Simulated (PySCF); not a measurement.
## How the electrostatic solvation energy scales with the dielectric constant

System: the silylene Si(Cl)(NMe₂) (C₂H₆ClNSi), singlet, at a GFN2-xTB geometry. Level: PySCF with PBE0/6-31G. Sums are taken with unrounded values, so a last digit can differ.

IEF-PCM at a fixed geometry gives E(solvent) - E(gas) = -4.15 kcal/mol in water (ε = 78.3553). Other solvents: 2-propanol (ε = 19.264), tetrahydrofuran (ε = 7.4257).

### Question
Estimate the other solvents by scaling with f(ε) = (ε - 1)/(2ε + 1) (Onsager, for a dipole).

### Answer
f = 0.4905 for water; each estimate is -4.15 × f(ε)/0.4905.
| solvent | f(ε) | estimate (kcal/mol) | IEF-PCM run (kcal/mol) |
|---|---|---|---|
| 2-propanol | 0.4621 | -3.91 | -3.89 |
| tetrahydrofuran | 0.4054 | -3.43 | -3.39 |
The scaling leaves out higher multipoles, the cavity's shape and the solute's polarisation. Cavity and dispersion terms are in neither column.
